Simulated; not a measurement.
U+, 91 electrons, occupied as [Rn] 5f4 7p1 (not the ground configuration). All-electron calculation, scalar-relativistic Kohn-Sham, LDA (Slater exchange, Perdew-Wang correlation), spin-polarised, spherical densities, finite nucleus; open shells are filled with parallel spins first (spin-orbit coupling, left out, can overturn this in heavy ions); Fermi nuclear charge, rms radius 5.8571 fm. Program: a radial shooting solver on a logarithmic mesh with Libxc functionals.

Normalised radial functions P(r) = r R(r), r in bohr:

```
   r/bohr * 6s up, o 7p up (the largest magnitude, 0.949, reaches the edge; | marks zero, & curves that meet)
 0.001715                             o  *
 0.002381                             o  *
 0.003305                             o  *
 0.004588                             o   *
 0.006369                             o   *
 0.008842                             |o *
  0.01227                             |&
  0.01704                            *|o
  0.02365                          *  |o
  0.03283                        *    |o
  0.04558                        *    |o
  0.06327                             &
  0.08784                           o |     *
   0.1219                           o |      *
   0.1693                            *o
    0.235                   *         |  o
   0.3262                        *    | o
   0.4528                           o |           *
   0.6286                         o   |            *
   0.8726                    *        o
    1.211  *                          |     o
    1.682     *                       |     o
    2.334                  *        o |
     3.24                  o       *  |
    4.498              o              *
    6.245                  o          *
    8.669                         o   *
    12.03                            o*
    16.71                             &
```

6s up: eigenvalue -53.446 eV, 5 radial nodes at r = 0.0154, 0.0633, 0.163, 0.359, 0.780 bohr, <r> = 1.48 bohr, 90 % of the charge inside 2.11 bohr. 7p up: eigenvalue -6.164 eV, 5 radial nodes at r = 0.0595, 0.169, 0.388, 0.869, 2.21 bohr, <r> = 5.01 bohr, 90 % of the charge inside 7.16 bohr.

Time and hardware: the calculation behind this took 0.36 s on one thread (processor not recorded).
